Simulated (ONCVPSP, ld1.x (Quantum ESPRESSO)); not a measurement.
Pseudopotentials across the periodic table

Generated with ld1.x 7.5 (TM, RRKJ, ultrasoft, PAW), atompaw 4.2 or ONCVPSP 4.0.1. The cutoff is in Ry: for ld1.x and atompaw files where the sum of valence levels is converged to 10 mRy in a Bessel basis, for ONCV files where the hardest occupied wave has 1 mHa per electron of residual kinetic energy. The error is the largest all-electron minus pseudo excitation energy over each file’s own four to seven test configurations (ionisations up to +4, promotions, holes and added fractions of an electron), all of which were solved. The labels leave out finer settings (local radius, basis sizes, second energies), which also bear on the numbers. Spin-polarised tests are not counted. The rows are a selection from randomly drawn settings: files with unsolved tests, undetermined cutoffs or missed reference levels are left out.

A true bound ghost makes a file unfit for plane-wave use even where its test errors are small: the radial tests pick states by their node count and pass the ghost by.

| element | potential | cutoff (Ry) | largest error (meV) | bound ghosts |
| --- | --- | --- | --- | --- |
| Ti | ONCV, LDA (Perdew-Wang 92), scalar-relativistic, rc 1.50/1.05/2.55 (spd), local smoothed, core correction yes, reference 3s2 3p6 3d2 4s1, qcut 8/6.6/5.8, projectors 2/3/3 | 57 | +370 | none |
| Mo | ONCV, PBE, scalar-relativistic, rc 3.00/2.00/2.70 (spd), local smoothed, core correction yes, reference 4p6 4d5 5s1, qcut 1.8/7.2/6.7, projectors 2/2/2 | 28 | +36 | none |
| Ru | ONCV, revPBE, scalar-relativistic, rc 1.40/1.50/2.35/2.40 (spdf), local smoothed, core correction yes, reference 4s2 4p6 4d7 5s1, qcut 7.3/7.3/5.7/4.7, projectors 2/2/2/1 | 48 | -288 | none |
| Yb | ONCV, PBE, scalar-relativistic, rc 2.50/3.05/3.25 (spd), local smoothed, core correction no, reference 5d1 6s1.5, qcut 2.3/3/3.8, projectors 2/3/2 | 12 | +192 | p |
| Ra | ONCV, revPBE, scalar-relativistic, rc 2.85/3.05/2.85 (spd), local d, core correction yes, reference 6s2 6p6, qcut 5.3/5.6/3, projectors 2/2/0 | 15 | +25 | none |

Question: Fill in the row for Ti: TM semilocal, PBEsol, scalar-relativistic, rc 2.20/3.45/2.30 (spd), local s, core correction yes, reference 3d2 4s2 4p0.

Answer: cutoff 40 Ry, largest error -406 meV, bound ghosts: none.

Question: Fill in the row for I: PAW, PBEsol, scalar-relativistic, rc 1.85/2.00/1.25 (spd), local smoothed, core correction yes, reference 4d10 5s1.5 5p5.5.

Answer: cutoff 100 Ry, largest error +184 meV, bound ghosts: none.

Question: Fill in the row for Co: ONCV, LDA (Perdew-Wang 92), scalar-relativistic, rc 0.95/1.20/0.95 (spd), local d, core correction no, reference 3s2 3p6 3d6, qcut 12.7/10.5/23.9, projectors 3/2/0.

Answer: cutoff 222 Ry, largest error +19 meV, bound ghosts: none.

Run times: 8 timed runs behind this took 2.4 to 4.2 s of wall time each (median 3.7 s), on one thread (processor not recorded).
